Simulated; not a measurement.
Reactions of C2H5BO2 (`BOC1CO1`).

Gas-phase electronic energies from the program, PBE0-D4/def2-TZVP geometries. CCSD(T)/CBS is the MP2 limit (def2-TZVPP, def2-QZVPP) plus CCSD(T) − MP2 in def2-TZVPP, frozen cores. This one scheme is used for every species, atoms too. DFT in def2-TZVPP. No spin–orbit coupling; open shells (•) take unrestricted orbitals. Spin–orbit coupling would lower the free atoms: a little for B, C, O. For Ga, Se outer-core shells are correlated without core-valence functions, so the limit isn't a true one: a few kJ/mol of doubt a bond, and 10 to 20 or more in all where bonds break to atoms. Scalar relativity is left out up to krypton. One conformer a species, not always the lowest. Close contacts that the SMILES don't draw, and that count in the energies: O···B 1.73 Å in `BC(=O)CO`.

```tsv
reaction	HF/CBS(def2) (kJ/mol)	CCSD/CBS(def2) (kJ/mol)	LDA (SPW92) (kJ/mol)	CCSD(T)/CBS(def2) (kJ/mol)
`BOC1CO1` → `CBOC=O`	-207	-188	-173	-188
`BOC1CO1` → `OC1(O)BC1`	151	131	112	132
`BOC1CO1` + H₂Se → `[SeH]C1CO1` + `BO`	1	-13	-3	-14
`BOC1CO1` → `BC(=O)CO`	68	57	51	54
`BOC1CO1` → B• + 2 C• + 5 H• + 2 O•	2869	3933	4688	4003
`BOC1CO1` + `[GaH3]` → `[GaH2][CH]1CO1` + `BO`	-23	-47	-30	-49
`BOC1CO1` → `B1COCO1`	-127	-127	-133	-126
```

Largest T1 diagnostic: 0.015, for `CBOC=O`.

Wall times of runs on species here (3 to 10 atoms): PBE0-D4/def2-TZVPP single point (10 runs), 0.56 to 3.9 s each; PBE0-D4/def2-TZVP vibrational analysis (10 runs), 4.5 s to 3.2 min each. They ran on 2 threads of various AMD EPYC, Arm Neoverse and Intel Xeon processors (where recorded). Some hosts were shared, so the times are rough. The program was a development build.
